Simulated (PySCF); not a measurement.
# [Nd(mal)]+ at several levels of theory

Computed with PySCF 2.14.0 (density fitting, no spin-orbit coupling) at the geometry relaxed with PBE0:

```xyz
9
[Nd(mal)]+ (singlet in the valence; each metal's 4f electrons, 4 of them, lie in its core potential, out of spins and levels)
Nd    0.0000    0.0000   -0.6546
O     1.3992    0.0000    1.1872
O    -1.3992    0.0000    1.1872
C     1.2329    0.0000    2.4480
C    -1.2329    0.0000    2.4480
C     0.0000    0.0000    3.1097
H     2.1490    0.0000    3.0664
H    -2.1490    0.0000    3.0664
H     0.0000    0.0000    4.2003
```

```csv
level,basis,state,HOMO (eV),gap (eV),charge on Nd1 (e),population of f-type functions on Nd1 (polarisation alone where 4f lies in the core),dipole about the centre of mass (D),largest force component (eV/Å)
PBE0,"Nd lcecp-0-SVP with ECP50, O def2-SVP, C def2-SVP, H def2-SVP",singlet,–,–,1.35,0.03,4.12,0.01
wB97X,the same,singlet,–,–,1.38,0.03,4.53,0.21
PBE0,"Nd lcecp-0-TZVP with ECP50, O def2-TZVP, C def2-TZVP, H def2-TZVP",singlet,–,–,1.47,0.04,4.20,0.33
```

In the lcecp rows the 4f levels are missing from HOMO and gap, and the state counts the valence alone.

Charges are Mulliken's, which hang on the basis. The relaxation used the grid (50, 194), these runs (75, 302) or, all-electron (x2c bases, spin-free X2C Hamiltonian), (99, 590).

Q: What does revPBE with Nd lcecp-0-SVP with ECP50, O def2-SVP, C def2-SVP, H def2-SVP give here?

A: state singlet, charge on Nd1 (e) 1.25, population of f-type functions on Nd1 (polarisation alone where 4f lies in the core) 0.03, dipole about the centre of mass (D) 3.80, largest force component (eV/Å) 1.03. Time: 6.5 s on 2 threads of Arm Neoverse V2, with other jobs on the host, from an already converged density.

An lcecp potential fixes the number of 4f electrons, so in runs with it no electron can move into or out of that shell; real Nd(II) is rare or takes another configuration.
